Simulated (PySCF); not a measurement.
**A survey of 29Si NMR shifts**

- geometry: GFN2-xTB
- shieldings: GIAO PBE0/pcSseg-1
- program: PySCF
- equivalent nuclei averaged, no relativistic terms, single conformer, gas phase

Shieldings were converted by a linear fit to measured shifts: 29Si: δ = 279.94 − 0.822σ (rms 8.9 ppm, 72 shifts, 25.8 ppm with the 6 outliers that the fit left out vs TMS, solution or neat liquid). A few per cent of atoms miss by over 2 rms, more outside the fitted compound classes.

Give the 29Si shifts of `C#CC(=C)[Si]1(SC)CC1`, `N[Si@H]1CO[SiH2]C[SiH2]N1`, `FP[SiH3]`, `C#C/C=C/C(=S)CC[SiH3]`, `[SiH3]CS[SiH2]C([SiH3])[SiH3]`, `CN1C[Si@](N)(O[SiH3])[SiH2]1`, `CCN([SiH3])[SiH2]CCC#N`.

Results:


```csv
compound,environment,δ (ppm)
C#CC(=C)[Si]1(SC)CC1,"silicon bonded to 3 C, S, in a 3-membered ring",-60.6
[NH2:1][Si@H:2]1[CH2:3][O:4][SiH2:5][CH2:6][SiH2:7][NH:8]1,"Si5: silicon bonded to C, O, 2 H, in a 7-membered ring",-22.7
[NH2:1][Si@H:2]1[CH2:3][O:4][SiH2:5][CH2:6][SiH2:7][NH:8]1,"Si2: silicon bonded to C, 2 N, H, in a 7-membered ring",-27.5
[NH2:1][Si@H:2]1[CH2:3][O:4][SiH2:5][CH2:6][SiH2:7][NH:8]1,"Si7: silicon bonded to C, N, 2 H, in a 7-membered ring",-35.1
FP[SiH3],"silicon bonded to P, 3 H",-73.9
C#C/C=C/C(=S)CC[SiH3],"silicon bonded to C, 3 H",-69.6
[SiH3:1][CH2:2][S:3][SiH2:4][CH:5]([SiH3:6])[SiH3:7],"Si4: silicon bonded to C, S, 2 H",-18.9
[SiH3:1][CH2:2][S:3][SiH2:4][CH:5]([SiH3:6])[SiH3:7],"Si1: silicon bonded to C, 3 H",-63.5
[SiH3:1][CH2:2][S:3][SiH2:4][CH:5]([SiH3:6])[SiH3:7],"Si6/7: silicon bonded to C, 3 H (×2)",-64.6
[CH3:1][N:2]1[CH2:3][Si@:4]([NH2:5])([O:6][SiH3:7])[SiH2:8]1,"Si4: silicon bonded to C, N, O, Si, in a 4-membered ring",-13.9
[CH3:1][N:2]1[CH2:3][Si@:4]([NH2:5])([O:6][SiH3:7])[SiH2:8]1,"Si8: silicon bonded to N, Si, 2 H, in a 4-membered ring",-25.4
[CH3:1][N:2]1[CH2:3][Si@:4]([NH2:5])([O:6][SiH3:7])[SiH2:8]1,"Si7: silicon bonded to O, 3 H",-43.9
[CH3:1][CH2:2][N:3]([SiH3:4])[SiH2:5][CH2:6][CH2:7][C:8]#[N:9],"Si5: silicon bonded to C, N, 2 H",-24.0
[CH3:1][CH2:2][N:3]([SiH3:4])[SiH2:5][CH2:6][CH2:7][C:8]#[N:9],"Si4: silicon bonded to N, 3 H",-50.8
```

Timing: 7 timed runs behind this (PBE0/pcSseg-1 NMR shielding; inputs of 7 to 23 atoms) needed 4.9 s to 1.9 min of wall time each (median 57 s), on one thread of various Arm Neoverse and Intel Xeon processors. The hosts were shared with other jobs.
